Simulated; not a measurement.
Input:

Input:
```yaml
crystal:
  periodic: [false, false, false]
  atoms:
    - {symbol: C, position_ang: [-2.53984041, -0.12566073, -0.68907095]}
    - {symbol: C, position_ang: [-1.30014304, -0.23670228, 0.10983297]}
    - {symbol: C, position_ang: [-0.78000917, 1.10848590, 0.67983784]}
    - {symbol: C, position_ang: [0.75619431, 0.96514235, 0.80314120]}
    - {symbol: C, position_ang: [1.10673715, -0.43752812, 0.26002583]}
    - {symbol: C, position_ang: [2.47646885, -0.52538300, -0.39763931]}
    - {symbol: C, position_ang: [-0.06805458, -0.76689932, -0.66420078]}
    - {symbol: H, position_ang: [-2.63963634, 0.66173984, -1.42638954]}
    - {symbol: H, position_ang: [-3.31571057, -0.87707109, -0.64683730]}
    - {symbol: H, position_ang: [-1.47149061, -0.92680227, 0.94277014]}
    - {symbol: H, position_ang: [-1.26308971, 1.34696339, 1.62747961]}
    - {symbol: H, position_ang: [-1.03437184, 1.91333006, -0.01313685]}
    - {symbol: H, position_ang: [1.10630427, 1.09518372, 1.82803948]}
    - {symbol: H, position_ang: [1.25819203, 1.72677367, 0.20159188]}
    - {symbol: H, position_ang: [1.07674826, -1.14686645, 1.09486410]}
    - {symbol: H, position_ang: [3.27090902, -0.26085300, 0.30410321]}
    - {symbol: H, position_ang: [2.54064382, 0.16040029, -1.24676827]}
    - {symbol: H, position_ang: [2.67941683, -1.53367949, -0.76523731]}
    - {symbol: H, position_ang: [0.03200821, -0.21958041, -1.60798361]}
    - {symbol: H, position_ang: [-0.14804178, -1.82826708, -0.90405644]}
basis:
  gaussian:
    orbitals: def2-TZVPD
hamiltonian:
  xc: {name: PBE}
magnetization: {spin_polarized: true, initial_magnetization: 1}
output: {forces: true}
```

Q: Predict the final energy.

A: -274.21757 Eh (PBE/def2-TZVPD). The basis has 376 functions.

It need not be the lowest isomer of its formula.
